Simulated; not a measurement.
AlMe2(AsH2) (C₂H₈AlAs). Charge 0, multiplicity 1. Geometry PBE-D4/def2-SVP; atoms count from 1.

```tsv
atom	x (Å)	y (Å)	z (Å)
Al1	0.080	0.062	0.136
C2	1.238	-0.245	-1.430
H3	2.201	0.299	-1.309
H4	0.778	0.101	-2.379
H5	1.502	-1.318	-1.546
C6	-1.569	1.131	-0.005
H7	-2.272	0.669	-0.733
H8	-1.339	2.145	-0.399
H9	-2.109	1.253	0.955
As10	0.821	-0.742	2.342
H11	-0.599	-1.268	2.633
H12	1.267	-2.088	1.735
```

Estimate the Mulliken populations from the PBE0/def2-TZVP orbitals of the program.


```csv
atom,charge (e)
Al1,0.56
C2,-0.61
H3,0.14
H4,0.14
H5,0.14
C6,-0.61
H7,0.14
H8,0.14
H9,0.15
As10,-0.33
H11,0.06
H12,0.06
```
Mulliken values and Mayer orders depend strongly on the basis.

And the Mayer bond orders between bonded heavy atoms (over 0.3)?

Al1–C2 0.97 (1.97 Å); Al1–C6 0.97 (1.97 Å); Al1–As10 1.02 (2.46 Å).
